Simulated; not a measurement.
The numbers below are computed, except where a source is named.
All-electron atom: Lr4+ in [Rn] 5f13. Level of theory: scalar-relativistic Kohn-Sham, LDA (Slater exchange, Perdew-Zunger correlation), spin-polarised, spherical densities, point nucleus; open shells are filled with parallel spins first (spin-orbit coupling, left out, can overturn this in heavy ions) (a radial shooting solver on a logarithmic mesh with Libxc functionals). Some entries of the table are withheld. Estimate them.

orbital,occ.,eigenvalue (eV),<1/r> (bohr^-1),<r> (bohr)
1s down,1,-154283.3,154.7,0.01138
1s up,1,-154283.3,154.7,0.01138
2s up,1,-30224.05,36.44,0.04778
2s down,1,-30224.04,36.44,0.04778
2p up,3,-23867.11,27.98,0.04635
2p down,3,-23867.10,27.98,0.04635
3s up,1,-7926.956,13.21,0.1239
3s down,1,-7926.789,13.21,0.1239
3p up,3,-6209.084,10.89,0.1312
3p down,3,-6208.906,10.89,0.1312
3d up,5,-4992.323,9.950,0.1202
3d down,5,-4992.176,9.950,0.1202
4s up,1,-2178.894,5.787,0.2655
4s down,1,-2178.770,5.787,0.2655
4p up,3,-1621.662,4.885,0.2919
4p down,3,-1621.548,4.885,0.2919
4d up,5,-1158.257,4.400,0.3014
4d down,5,-1158.131,4.400,0.3014
4f up,7,-698.4453,4.059,0.2898
4f down,7,-698.2714,4.059,0.2898
5s up,1,-545.2908,2.701,0.5338
5s down,1,-544.8119,2.702,0.5337
5p up,3,-364.4443,2.265,0.6097
5p down,3,-363.8654,2.265,0.6096
5d up,5,-202.9634,1.909,0.7003
5d down,5,-202.3321,1.910,0.7002
6s up,1,-114.3219,1.159,1.153
6s down,1,-113.8323,1.158,1.155
6p up,3,(1),0.8975,1.441
6p down,3,(2),0.8953,1.444
5f up,7,-55.6745,1.384,0.9508
5f down,6,-55.0863,1.382,0.9530

Answer. 
(1) 6p up eigenvalue (eV): -71.0793
(2) 6p down eigenvalue (eV): -70.7445

The run behind this needed 0.48 s of wall time on one thread (processor not recorded).
